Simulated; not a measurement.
Reactions of CH₇FGeSi (`F[SiH2][CH2][GeH3]`).

Computed with an electronic-structure code on PBE0-D4/def2-TZVP structures; ΔE is electronic, products minus reactants. CCSD(T)/CBS adds triple-zeta CCSD(T) − MP2 to the extrapolated MP2 energy (def2 sets, frozen cores). This one scheme is used for every species. DFT in def2-TZVPP. Triplets are unrestricted, without spin–orbit coupling. For Ge outer-core shells are correlated without core-valence functions, which leaves a few kJ/mol of doubt a bond. Scalar relativity is left out up to krypton. Each species was taken in one conformer, which may not be the lowest.

| reaction | PBE-D4 (kJ/mol) |
| --- | --- |
| `F[SiH2][CH2][GeH3]` + `[SiH3][SiH3]` → `[SiH3][SiH2][GeH3]` + `C[SiH2]F` | -43 |
| `F[SiH2][CH2][GeH3]` → `[CH2]` (triplet) + `F[SiH2][GeH3]` | 462 |
| `F[SiH2][CH2][GeH3]` + `BOCF` → `BO[CH2][GeH3]` + `FC[SiH2]F` | 76 |
| `F[SiH2][CH2][GeH3]` + `CC` → `CC[SiH2]F` + `[CH3][GeH3]` | 11 |
| `F[SiH2][CH2][GeH3]` → `F[CH]([SiH3])[GeH3]` | 245 |
| `F[SiH2][CH2][GeH3]` + H–F → `F[SiH2]F` + `[CH3][GeH3]` | -130 |
| `F[SiH2][CH2][GeH3]` + `O[Si@H](F)[Si@H](O)F` → `F[SiH](F)[CH2][GeH3]` + `O[SiH2][SiH](O)F` | -12 |
| `F[SiH2][CH2][GeH3]` → `C[SiH2]F` + `[GeH2]` | 155 |
| `F[SiH2][CH2][GeH3]` + BH₃ → `B[SiH2][CH2][GeH3]` + H–F | 136 |
| `F[SiH2][CH2][GeH3]` + `BO` → `BO[CH2][GeH3]` + `F[SiH3]` | 113 |

Q: Give the CCSD(T)/CBS values in the same order. (An estimate is asked.)

A: The calculation gave: -31, 471, 86, 14, 270, -137, -14, 163, 156, 120 kJ/mol.

Largest T1 diagnostic: 0.014, for `BO`.

Wall-clock times of runs on species here (2 to 13 atoms): PBE-D4/def2-TZVPP single point (23 runs), 0.2 to 5.5 s each on 2 to 4 threads; PBE0-D4/def2-TZVP vibrational analysis (19 runs), 1.2 s to 3.2 min each on 2 to 4 threads, plus one NVIDIA H100 GPU for one of the runs. They ran on various AMD EPYC and Arm Neoverse processors (where recorded). Some hosts and some GPUs were shared, and the program was a development build.
